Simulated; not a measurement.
`C=C[SiH](O)O` + `CN(C)C=O` → `O=C[SiH](O)O` + `C=CN(C)C`  (formal exchange of groups at the Si–C bond)

Isolated molecules relaxed with PBE0-D4/def2-TZVP; ΔE leaves out vibrations. CBS: MP2 limit from def2 TZ/QZ plus the TZ coupled-cluster correction, frozen cores. DFT in def2-TZVPP. B3LYP here is the variant with VWN-RPA as its local correlation; programs differ in this. HSE06 is defined as in plane-wave codes. Each species was taken in one conformer, which may not be the lowest.

```tsv
level	ΔE (kJ/mol)	difference from CCSD(T)/CBS
BLYP-D4	107.4	-2.2
B3LYP-D4	110.9	1.3
BLYP	109.1	-0.5
PBE0	114.1	4.5
B3LYP	112.0	2.4
r2SCANh	117.3	7.7
HSE06	114.0	4.4
LC-ωPBE	113.8	4.2
SCS-MP2/def2-TZVPP	111.2	1.6
MP2/def2-QZVPP	113.1	3.5
CCSD(T)/CBS	109.6	0
```

Largest T1 diagnostic among the species: 0.014.

In def2-TZVPP, CCSD(T) changes the Hartree–Fock value by −7.4 kJ/mol (the triples alone add +0.0 kJ/mol) and MP2 changes it by −4.0 kJ/mol. Leaving LDA and LC-ωPBE aside and taking each functional with its dispersion term where it has one, the values, not all of them listed here, spread over 10.6 kJ/mol, from revPBE-D4 to r2SCAN0-D4. At CCSD(T), def2-SVP lies +3.7 kJ/mol from the extrapolated value and def2-TZVPP +1.0 kJ/mol.

CCSD(T)/CBS has its own doubt, a few kJ/mol and more with outer-core shells, so smaller differences from it don't rank the levels.

Wall-clock times of runs on species here (9 to 14 atoms): revPBE-D4/def2-TZVPP single point (4 runs), 1.6 to 2.4 s each; PBE0-D4/def2-TZVPP single point (4 runs), 2.5 to 3.1 s each; CCSD(T)/def2-SVP single point (4 runs), 4.4 to 7.5 s each; CCSD(T)/def2-TZVPP single point (4 runs), 2.2 to 3.6 min each. They ran on 2 to 4 threads of Arm Neoverse V1 or Arm Neoverse V2. The hosts were shared with other jobs. The program was a development build.
